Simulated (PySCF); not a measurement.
From a computed spectrum to the compound

A species of 13 atoms with charge 3 has these harmonic modes (PBE0, small Gaussian bases with core potentials, PySCF 2.14.0):

| cm⁻¹ | km/mol | symmetry |
| --- | --- | --- |
| 184 | 9.4 | e1 |
| 184 | 9.4 | e1 |
| 246 | 1.1 | a1 |
| 370 | 0.0 | e2 |
| 370 | 0.0 | e2 |
| 590 | 0.0 | e2 |
| 590 | 0.0 | e2 |
| 591 | 0.0 | b1 |
| 813 | 107.3 | a1 |
| 973 | 3.7 | e1 |
| 973 | 3.7 | e1 |
| 986 | 12.2 | a1 |
| 998 | 0.0 | b1 |
| 1038 | 0.5 | e1 |
| 1038 | 0.5 | e1 |
| 1050 | 0.0 | b1 |
| 1065 | 0.0 | e2 |
| 1065 | 0.0 | e2 |
| 1187 | 0.0 | b2 |
| 1193 | 0.0 | e2 |
| 1193 | 0.0 | e2 |
| 1352 | 0.0 | a2 |
| 1364 | 0.0 | b2 |
| 1477 | 77.6 | e1 |
| 1477 | 77.6 | e1 |
| 1597 | 0.0 | e2 |
| 1597 | 0.0 | e2 |
| 3154 | 0.0 | b1 |
| 3156 | 0.0 | e2 |
| 3156 | 0.0 | e2 |
| 3162 | 253.2 | e1 |
| 3162 | 253.2 | e1 |
| 3169 | 13.2 | a1 |

Problem. Which species is it, and in which structure?

Solution. [Yb(C6H6)]3+ (singlet in the valence; each metal's 4f electrons, 13 of them, lie in its core potential, out of spins and levels):
```xyz
13

Yb    0.0000    0.0000   -0.6895
C     1.4181    0.0000    1.5346
C     0.7091    1.2281    1.5346
C    -0.7091    1.2281    1.5346
C    -1.4181    0.0000    1.5346
C    -0.7091   -1.2281    1.5346
C     0.7091   -1.2281    1.5346
H     2.5195    0.0000    1.5625
H     1.2597    2.1819    1.5625
H    -1.2597    2.1819    1.5625
H    -2.5195    0.0000    1.5625
H    -1.2597   -2.1819    1.5625
H     1.2597   -2.1819    1.5625
```
Ideal gas at 298.15 K and 1 bar: S = 334.2 J/(mol K), Cp = 103.2 J/(mol K), H − H(0 K) = 18.6 kJ/mol (rigid rotor, harmonic modes, spin degeneracy alone, that of the 4f electrons in the core included). An lcecp potential fixes the number of 4f electrons, so in runs with it no electron can move into or out of that shell.
 This is one of several that fit.

Timing: the PySCF run behind this (13 atoms in its input) took 2.1 min of wall time on 4 threads of AMD EPYC 7571. The host was shared with other jobs.
